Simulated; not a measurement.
A geometry optimisation was started from the structure below. H9N3Si3 (intended: SMILES N1[SiH2]N[SiH2]N[SiH2]1), unrefined distance-geometry conformer 3.

```xyz
15

Si    -0.3760    -0.8597     1.3443
N      1.1018    -1.1931     0.4645
Si     1.2548    -0.4208    -1.1130
N      0.7603     1.3012    -1.0917
Si    -0.9515     1.3005    -0.5351
N     -0.8925     0.8235     1.1758
H     -0.0881    -1.0740     2.7824
H     -1.4359    -1.8214     1.0015
H      1.1490    -2.2372     0.2975
H      0.4710    -1.1140    -2.1321
H      2.6835    -0.4193    -1.5050
H      1.3186     1.7489    -0.3160
H     -1.6686     0.3170    -1.3648
H     -1.5915     2.5960    -0.7072
H     -1.7349     1.0525     1.6990
```
Charge 0, spin multiplicity 1.

### Question
Does this structure survive relaxation with PBE/def2-TZVP, restricted, and what comes out?

### Answer
After 19 energy evaluations the energy has fallen by 16.3 kcal/mol and the intended bonds are there. The end point (Cs): minimum.

Final geometry:
```xyz
15

Si    -0.4414    -0.9772     1.4502
N      0.4646    -1.3954     0.0199
Si     1.4408    -0.3855    -1.0138
N      0.5717     1.1111    -1.1463
Si    -1.0456     1.2405    -0.5006
N     -1.1491     0.5705     1.1086
H      0.3730    -0.8540     2.7047
H     -1.4183    -2.0962     1.6522
H      0.3658    -2.3611    -0.2876
H      1.5978    -1.1491    -2.2944
H      2.8159    -0.0851    -0.4931
H      1.1065     1.9699    -1.2523
H     -1.9863     0.5039    -1.3947
H     -1.4127     2.6888    -0.4338
H     -1.2827     1.2189     1.8810
```

Bonds are judged by distance (1.2 times the sum of covalent radii, 1.32 for bridging hydrogen, 1.5 where pieces are held stiffly; atoms across a flat four-ring of two O, N, S or halogen bridges, and doubly bridged s-block atoms, are not joined).
